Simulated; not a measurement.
Values are calculated unless marked as measured or tabulated.
Task: These are the eigenvalues of the occupied orbitals of an atom or ion with whole-number occupations (eV). Code: a radial shooting solver on a logarithmic mesh with Libxc functionals. Model: Dirac Kohn-Sham, PBE, spin-unpolarised, spherical densities, finite nucleus; Fermi nuclear charge, rms radius of each element as measured or else 0.836 A^(1/3) + 0.57 fm.

1s1/2: -93042.61
2s1/2: -16784.68
2p1/2: -16142.58
2p3/2: -13686.48
3s1/2: -4078.928
3p1/2: -3786.491
3p3/2: -3234.688
3d3/2: -2753.994
3d5/2: -2637.455
4s1/2: -954.3800
4p1/2: -826.2610
4p3/2: -689.3714
4d3/2: -480.5975
4d5/2: -455.0503
4f5/2: -183.5543
5s1/2: -178.8555
4f7/2: -177.5767
5p1/2: -133.7122
5p3/2: -106.5933
5d3/2: -42.8931
5d5/2: -39.4518
6s1/2: -24.3203
6p1/2: -14.5773
6p3/2: -11.8306

Which element is it, and in what charge state? The configuration may be excited. Open shells, if any, fill j = l - 1/2 first.

Result: Z = 84, polonium, charge +1: Po+ in [Hg] 6p3. The list shows which subshells hold electrons but not how many an open one holds; the 1s level, -3419.3 hartree, gives Z - s = 82.7 by -(Z - s)^2/2, which with screening and relativity narrows Z to a few neighbours, and the depths of the outer levels then fix element, charge and occupations together.

Time and hardware: the calculation behind this took 0.19 s on one thread (processor not recorded).
